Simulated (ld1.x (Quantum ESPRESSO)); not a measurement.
## Configuration tests for Am (Z = 95) (ultrasoft)

Am, ultrasoft, made with ld1.x (Quantum ESPRESSO) 7.5 (LDA (PZ), scalar-relativistic). Core [Xe] 4f14 5d10, reference 5f7 6s2 6p6 6d0.5 7s1.5 7p0. Waves: 6s (bound): rcut 2.00, rcutus 2.60 bohr; 7s (bound): rcut 2.00, rcutus 2.60 bohr; 6p (bound): rcut 2.45, rcutus 3.25 bohr; 7p (bound, empty): rcut 2.45, rcutus 3.25 bohr; 6d (bound): rcut 3.00, rcutus 3.55 bohr; 6d channel at 3.55 Ry: rcut 3.00, rcutus 3.55 bohr; 5f (bound): rcut 0.95, rcutus 1.20 bohr; 5f channel at 0.5 Ry: rcut 0.95, rcutus 1.20 bohr. Local part: all-electron potential smoothed inside 1.45 bohr (lloc = -1). Core correction: Bessel-smoothed model core, default radius (core density twice the valence density). Augmentation charge: PSQ, radius 1.00 bohr.

Energies are relative to the spin-unpolarised reference configuration 5f7 6s2 6p6 6d0.5 7s1.5 7p0; without spin polarisation the order of configurations can differ from experiment. Not all tests gave a result: test run stopped at test 8 of 9 (negative rho).

Its overlap operator is not positive definite in a basis up to 400 Ry (lowest eigenvalue s -0.01, p -0.69), so the file is unfit for use: the generalised eigenproblem breaks down once the basis is large enough, and its test numbers describe a broken file.

| valence configuration | charge | ΔE all-electron (eV) | error AE − PS (meV) |
| --- | --- | --- | --- |
| 5f7 6s2 6p6 6d0 7s2 7p0 | 0 | -1.367 | -1.5 |
| 5f7 6s2 6p6 6d0 7s1 7p0 | +1 | 5.279 | -12 |
| 5f7 6s2 6p6 6d0 7s0 7p0 | +2 | 17.418 | -43 |
| 5f7 6s2 6p6 6d0 7s0 7p1 | +1 | 9.432 | -682 |
| 5f7 6s2 6p6 6d1 7s0 7p0 | +1 | 7.688 | -11 |
| 5f7 6s2 6p6 6d0 7s1.5 7p0 | +0.5 | 1.297 | -5.4 |
| 5f7 6s2 6p6 6d1 7s1 7p0 | 0 | 1.382 | -3.5 |

The ghost test of this file was not conclusive.

Cost: the calculation behind this took 3 s on one thread (processor not recorded).
